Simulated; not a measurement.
Reactions of C$_{2}$H$_{9}$AlSSi (`[CH3][AlH][SiH](C)S`).

Program: an electronic-structure code. Geometries: PBE0-D4/def2-TZVP. ΔE: electronic, gas phase. CCSD(T)/CBS is the MP2 limit (def2-TZVPP, def2-QZVPP) plus CCSD(T) − MP2 in def2-TZVPP, frozen cores. This one scheme is used for every species. DFT in def2-TZVPP. B3LYP here is the variant with VWN-RPA as its local correlation; programs differ in this. Elements past krypton have def2 core potentials. For Br, Ga, In, Se outer-core shells are correlated without core-valence functions, which leaves a few kJ/mol of doubt a bond. Scalar relativity is left out up to krypton. Each species was taken in one conformer, which may not be the lowest. Close contacts that the SMILES don't draw, and that count in the energies: S···Al 2.50 Å in `[CH3][AlH][CH2]S`.

```
                                                                             reaction  HF/CBS(def2) (kJ/mol)  CCSD/CBS(def2) (kJ/mol)  ωB97M-V (kJ/mol)  B3LYP-D4 (kJ/mol)
                  `[CH3][AlH][SiH](C)S` + `FCCl` → `[CH3][AlH][CH2]F` + `C[SiH](S)Cl`                   -146                     -142              -147               -138
        `[CH3][AlH][SiH](C)S` + `FC[SiH2]F` → `[CH3][AlH][CH2][SiH2]F` + `C[SiH](F)S`                   -289                     -290              -290               -276
                      `[CH3][AlH][SiH](C)S` + H₂Se → `C[SiH](S)[SeH]` + `[CH3][AlH2]`                    -73                      -69               -72                -66
                       `[CH3][AlH][SiH](C)S` + CH₃NH₂ → `CN[SiH](C)S` + `[CH3][AlH2]`                    -69                      -59               -66                -59
`[CH3][AlH][SiH](C)S` + `[F][In]([F])[SH]` → `C[S][In]([F])[F]` + `[CH3][AlH][SiH2]S`                     54                       57                59                 54
                    `[CH3][AlH][SiH](C)S` + `OCS` → `C[SiH](O)S` + `[CH3][AlH][CH2]S`                   -211                     -218              -226               -212
          `[CH3][AlH][SiH](C)S` + `CO[SiH3]` → `C[SiH](S)O[SiH3]` + `[CH3][AlH][CH3]`                   -229                     -226              -229               -219
      `[CH3][AlH][SiH](C)S` + `O=[CH][GaH2]` → `[CH3][AlH][SiH2]C` + `O=[C](S)[GaH2]`                     54                       49                44                 35
                           `[CH3][AlH][SiH](C)S` + H₂S → `C[SiH](S)S` + `[CH3][AlH2]`                    -73                      -66               -73                -66
            `[CH3][AlH][SiH](C)S` + `BC(=C)Br` → `C=[C](Br)[AlH][CH3]` + `B[SiH](C)S`                     27                       28                28                 33
```

Task: Give the CCSD(T)/CBS values in the same order. (Best estimate.)

Result: the program gave: -139, -290, -69, -58, 56, -220, -224, 44, -66, 29 kJ/mol.

Largest T1 diagnostic: 0.017, for `O=[CH][GaH2]`.

Wall-clock times of runs on species here (3 to 14 atoms): PBE0-D4/def2-TZVPP single point (29 runs), 0.25 to 8.5 s each; B97M-V/def2-TZVPP single point (23 runs), 0.55 to 23 s each; wB97M-V/def2-TZVPP single point (29 runs), 0.7 to 31 s each; MP2/def2-QZVPP single point (25 runs), 4.8 to 56 s each; PBE0-D4/def2-TZVP relaxation (28 runs), 0.6 s to 6.5 min each; PBE0-D4/def2-TZVP vibrational analysis (23 runs), 2.9 s to 5.8 min each. They ran on 2 to 4 threads of various AMD EPYC, Arm Neoverse and Intel Xeon processors (where recorded). Some hosts were shared with other jobs. The program was a development build.
